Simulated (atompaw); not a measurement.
**americium (Am): PAW (atompaw) pseudisation with PBE, scalar-relativistic reference atom.**

Input for atompaw 4.2.0.5:

```
Am 95
GGA-PBE scalarrelativistic loggrid 2001 logderivrange -4 5 226
7 7 6 5 0 0
7 1 0
6 2 0
5 3 7
0 0 0
c
c
c
c
c
c
v
c
c
c
c
v
v
c
c
c
v
c
v
3
3.00 2.85 2.40 2.15
y
1.2
n
n
y
5.15
n
y
2.35
n
custom rrkj vanderbiltortho besselshape
4 0 vpsmatchnc
3.00
3.00
2.20
3.00
3.00
3.00
1.90
1.90
PWSCFOUT
UPFDX 0.0125d0 UPFXMIN -7.d0 UPFZMESH 95.d0
END
```

Command:

```bash
atompaw < Am.input > Am.log
```

The program printed (summary file):

```
[... start of the log left out ...]
         rc =    3.0057298732637454
        irc =         1529
   rc_shape =    2.8629516910402182
    rc_vloc =    2.4061812557896549
    rc_core =    2.1528674834799109
   Vloc: VPS match (norm-conservation) with l= 4;e=   0.0000E+00
   Projector type: RRKJ pseudization + Vanderbilt ortho.
   Bessel compensation charge shape zeroed at   2.8630E+00

 Number of basis functions     8
 No.   n  nodes  l      Energy         Cp coeff         Occ
  1    7    6    0   -0.2849627E+00  0.1015697E+03  0.2000000E+01
  2  999    7    0    0.1200000E+01  0.3537849E+01  0.0000000E+00
  3    6    4    1   -0.1680142E+01 -0.2753592E+01  0.6000000E+01
  4    7    5    1   -0.6884362E-01 -0.8706088E+01  0.0000000E+00
  5    6    3    2   -0.8640120E-01  0.2530766E+01  0.0000000E+00
  6  999    4    2    0.5150000E+01  0.1929054E+00  0.0000000E+00
  7    5    1    3   -0.1859194E+00 -0.2111111E+01  0.7000000E+01
  8  999    2    3    0.2350000E+01  0.1047537E+03  0.0000000E+00

 Eigenvalues of overlap operator (in the basis of projectors):
    1       -7.20280289E-01
    2        3.24212738E-01
    3        2.01343682E+00
    4        2.28584650E+00
    5        1.10480278E+01
    6        2.88210427E+01
    7        4.57129185E+02
    8        1.02125320E+07

The overlap operator has at least one negative eigenvalue!
It might be not positive definite...
Program is stopping.
This probably means that your projectors are too similar
or that your PAW basis is incomplete.
Advice: try to change your input parameters (f.i. : reference energies).
```

The run stopped because the overlap operator built from these waves and projectors is not positive definite.

The run took about 14 s on one core of a shared server CPU.
